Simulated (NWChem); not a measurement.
|  | SMILES | formula | geometry optimised at |
|---|---|---|---|
| A | C=C=C[SiH](F)F | C3H4F2Si | PBE0/def2-SVP |
| B | [F][W]([F])([F])([F])([F])[F] | WF6 | PBE0/def2-SVP |
| C | N#CC[SiH2]Cl | C2H4ClNSi | PBE0/def2-SVP |
| D | [NH]=[Mo]([F])(=[S])[Cl] | MoNHSClF | PBE0/def2-SVP |

Problem. Rank by dipole moment, lowest first, as NWChem gives it at B3LYP/def2-SVP; def2 core potentials past Kr. Flexible species stand in one conformer each, which need not be the lowest.

Solution. B (0.00 D), D (2.04 D), A (2.58 D), C (4.06 D)
